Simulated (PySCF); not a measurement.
gallium atom (Ga), doublet.

The PySCF input:
```python
from pyscf import gto, scf, dft

mol = gto.Mole()
mol.atom = '''
    Ga    0.00000000    0.00000000    0.00000000
'''
mol.basis = '6-311g**'
mol.spin = 1
mol.verbose = 4
mol.build()

mf = dft.UKS(mol)
mf.xc = 'pbe0'
mf.disp = 'd4'
mf.kernel()
```

Problem. Predict the number of basis functions from PBE0-D4/6-311G** (PySCF).

Solution. 44

Problem. Predict the HOMO energy from PBE0-D4/6-311G**.

Solution. -3.80 eV

Problem. What is the computed total energy (PBE0-D4/6-311G**)?

Solution. -1924.5143 Eh

Problem. What is the computed <S^2> (PBE0-D4/6-311G**)?

Solution. 0.753

Problem. What is the computed dipole moment (PBE0-D4/6-311G**)?

Solution. 0.00 D

These values belong to the state on which the SCF converged, which isn't shown to be the lowest.
